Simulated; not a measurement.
The gradient vanishes at this geometry of SnH3(CH3).

```xyz
8

Sn     0.5314    -0.8436     0.0028
H      0.3448    -1.6571     1.5097
H     -0.0031    -1.8856    -1.2604
H      2.2011    -0.4935    -0.2358
C     -0.6201     0.9842    -0.0033
H     -0.5007     1.4951    -0.9665
H     -1.6812     0.7552     0.1534
H     -0.2722     1.6450     0.7999
```
Charge 0, spin multiplicity 1.

**Question.** Is this stationary point a minimum or a saddle point for PBE/def2-TZVP with def2 ECPs, restricted? Give the evidence from the Hessian.

**Answer.** Minimum. Harmonic wavenumbers (cm⁻¹): 106, 390, 390, 509, 666, 697 (the lowest ones).
